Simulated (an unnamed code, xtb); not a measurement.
# Isomers of C2H10B2O2 in order of energy

7 gas-phase structures of C2H10B2O2, from a drawn sample of its isomers (lower ones may exist). Each was relaxed with GFN2-xTB; where two conformers were screened, the lower at r2SCAN-D4/def2-SVP is listed:

A. `C[B@H-]1[OH+][B@H-](C)[OH+]1`, a singlet
B. `C[BH2-][OH+]/[BH-]=[O+]\C`, a singlet
C. `C[B@H-]1[OH+][B@@H-](C)[OH+]1`, a singlet
D. `[H]/[O+]=[B-](/CC)[OH+][BH3-]`, a singlet
E. `C[B@@H-]1[OH+][BH2-][O+]1C`, a singlet
F. `[H]/[O+]=[B-](/C)[OH+][BH2-]C`, a singlet
G. `CC[BH-]1[OH+][BH2-][OH+]1`, a singlet

Problem. Which do you expect lowest at r2SCAN-D4/def2-SVP, and how would the others follow?

Solution. Calculated order at r2SCAN-D4/def2-SVP: C (0.000), A (0.056), F (0.257), G (0.579), D (0.734), E (0.873), B (1.328) eV.

Energies above the lowest of each column, in eV; the last columns are at PBE0-D4/def2-SVP geometries and were run for some of them only (a dash: not run or not comparable):

```json
{"structure": "C", "GFN2-xTB": "0.083", "HF/STO-3G": "0.000", "r2SCAN-D4/def2-SVP": "0.000", "PBE0-D4/def2-SVP": "0.000", "CCSD(T)/def2-SVP + ΔMP2/def2-TZVPP": "0.000"}
{"structure": "A", "GFN2-xTB": "0.154", "HF/STO-3G": "0.062", "r2SCAN-D4/def2-SVP": "0.056", "PBE0-D4/def2-SVP": "0.061", "CCSD(T)/def2-SVP + ΔMP2/def2-TZVPP": "0.049"}
{"structure": "F", "GFN2-xTB": "0.316", "HF/STO-3G": "1.318", "r2SCAN-D4/def2-SVP": "0.257", "PBE0-D4/def2-SVP": "–", "CCSD(T)/def2-SVP + ΔMP2/def2-TZVPP": "–"}
{"structure": "G", "GFN2-xTB": "0.000", "HF/STO-3G": "0.457", "r2SCAN-D4/def2-SVP": "0.579", "PBE0-D4/def2-SVP": "–", "CCSD(T)/def2-SVP + ΔMP2/def2-TZVPP": "–"}
{"structure": "D", "GFN2-xTB": "0.254", "HF/STO-3G": "1.685", "r2SCAN-D4/def2-SVP": "0.734", "PBE0-D4/def2-SVP": "–", "CCSD(T)/def2-SVP + ΔMP2/def2-TZVPP": "–"}
{"structure": "E", "GFN2-xTB": "0.061", "HF/STO-3G": "0.346", "r2SCAN-D4/def2-SVP": "0.873", "PBE0-D4/def2-SVP": "–", "CCSD(T)/def2-SVP + ΔMP2/def2-TZVPP": "–"}
{"structure": "B", "GFN2-xTB": "0.346", "HF/STO-3G": "1.784", "r2SCAN-D4/def2-SVP": "1.328", "PBE0-D4/def2-SVP": "–", "CCSD(T)/def2-SVP + ΔMP2/def2-TZVPP": "–"}
```

CCSD(T)/def2-SVP + ΔMP2/def2-TZVPP puts C lowest of those it was run on; GFN2-xTB picks G. Some further structures that were screened fall inside this span and aren't listed. Flexible structures stand in one conformer each, not always the lowest. Frequencies (GFN2-xTB) were run for A, C alone. ΔMP2 is the change of the MP2 energy from the smaller to the larger basis.

Over these structures GFN2-xTB departs from r2SCAN-D4/def2-SVP by 0.389 eV on average once a common shift is removed. The r2SCAN-D4/def2-SVP energy: about 2.2 s on a shared host (unnamed code).

Hardware used for the timed runs behind this: 2 threads of Arm Neoverse V2. The machines were shared, and the unnamed code was a development build.
